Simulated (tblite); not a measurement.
Parent: `[CH:1]#[C:2][SiH2:3][CH2:4][SiH2:5][F:6]` with C2–Si3–C4–Si5 -64°, Si3–C4–Si5–F6 -56°, C3H7FSi2.

Computed geometry: GFN2-xTB, gas phase. One conformer each, not checked by frequencies here.

```json
{"coordinate of the parent": "C1≡C2", "value": "1.202 Å"}
{"coordinate of the parent": "C2–Si3", "value": "1.852 Å"}
{"coordinate of the parent": "Si3–C4", "value": "1.908 Å"}
{"coordinate of the parent": "C4–Si5", "value": "1.890 Å"}
{"coordinate of the parent": "Si5–F6", "value": "1.614 Å"}
{"coordinate of the parent": "C1–C2–Si3", "value": "179.5°"}
{"coordinate of the parent": "C2–Si3–C4", "value": "107.8°"}
{"coordinate of the parent": "Si3–C4–Si5", "value": "115.1°"}
{"coordinate of the parent": "C4–Si5–F6", "value": "107.2°"}
```

Q: How does the shared frame change in `[CH:1]#[C:2][SiH2:3][CH2:4][Si@@H:5]([F:6])[CH2:7][SiH3:8]` with C2–Si3–C4–Si5 -71°, Si3–C4–Si5–F6 -67°, C4–Si5–C7–Si8 -175°, C4H11FSi3? Atoms pair as C1 = C1, C2 = C2, Si3 = Si3, C4 = C4, Si5 = Si5, F6 = F6 (parent first).

A: 
```
    parent    relative  value in the relative  change
     C1≡C2       C1≡C2                1.202 Å   0.000
    C2–Si3      C2–Si3                1.854 Å  +0.002
    Si3–C4      Si3–C4                1.906 Å  -0.002
    C4–Si5      C4–Si5                1.894 Å  +0.004
    Si5–F6      Si5–F6                1.622 Å  +0.008
 C1–C2–Si3   C1–C2–Si3                 179.4°    -0.1
 C2–Si3–C4   C2–Si3–C4                 107.7°    -0.1
Si3–C4–Si5  Si3–C4–Si5                 115.8°    +0.7
 C4–Si5–F6   C4–Si5–F6                 105.9°    -1.3
```

Of the parent's bonds, Si5–F6 changes most (+0.008 Å). Bonds of the relative outside the shared frame: Si5–C7 1.889, C7–Si8 1.899 Å. Point group C1 → C1.

Q: How does the shared frame change in `[CH:1]#[C:2][SiH2:3][CH2:4][Si@@H:5]([F:6])[Cl:7]` with C2–Si3–C4–Si5 69°, Si3–C4–Si5–F6 61°, C3H6ClFSi2? Atoms pair as C1 = C1, C2 = C2, Si3 = Si3, C4 = C4, Si5 = Si5, F6 = F6 (parent first).

A: 
```csv
parent,relative,value in the relative,change
C1≡C2,C1≡C2,1.202 Å,0.000
C2–Si3,C2–Si3,1.851 Å,-0.001
Si3–C4,Si3–C4,1.911 Å,+0.003
C4–Si5,C4–Si5,1.885 Å,-0.005
Si5–F6,Si5–F6,1.615 Å,+0.001
C1–C2–Si3,C1–C2–Si3,178.5°,-1.0
C2–Si3–C4,C2–Si3–C4,107.2°,-0.6
Si3–C4–Si5,Si3–C4–Si5,114.6°,-0.5
C4–Si5–F6,C4–Si5–F6,106.6°,-0.6
```

Of the parent's bonds, C4–Si5 changes most (-0.005 Å). Bonds of the relative outside the shared frame: Si5–Cl7 2.011 Å. Point group C1 → C1.

Q: How does the shared frame change in `[CH:1]#[C:2][SiH2:3][CH2:4][SiH:5]([F:6])[F:7]` with C2–Si3–C4–Si5 -62°, Si3–C4–Si5–F6 -169°, C3H6F2Si2? Atoms pair as C1 = C1, C2 = C2, Si3 = Si3, C4 = C4, Si5 = Si5, F6 = F7 (parent first).

A: 
| parent | relative | value in the relative | change |
| --- | --- | --- | --- |
| C1≡C2 | C1≡C2 | 1.202 Å | 0.000 |
| C2–Si3 | C2–Si3 | 1.851 Å | -0.001 |
| Si3–C4 | Si3–C4 | 1.910 Å | +0.002 |
| C4–Si5 | C4–Si5 | 1.879 Å | -0.011 |
| Si5–F6 | Si5–F7 | 1.602 Å | -0.012 |
| C1–C2–Si3 | C1–C2–Si3 | 179.7° | +0.2 |
| C2–Si3–C4 | C2–Si3–C4 | 107.2° | -0.6 |
| Si3–C4–Si5 | Si3–C4–Si5 | 114.6° | -0.5 |
| C4–Si5–F6 | C4–Si5–F7 | 109.2° | +2.0 |

Of the parent's bonds, C4–Si5 and Si5–F6 change most and about equally (-0.012 to -0.011 Å). Bonds of the relative outside the shared frame: Si5–F6 1.604 Å. Point group C1 → C1.

Timing: 4 timed runs behind this (GFN2-xTB geometry optimisation; inputs of 13 to 19 atoms) needed 0.83 to 4.2 s of wall time each, on one thread of Arm Neoverse N1 or Intel Xeon at 2.5 GHz. The hosts were shared, so the times are rough.
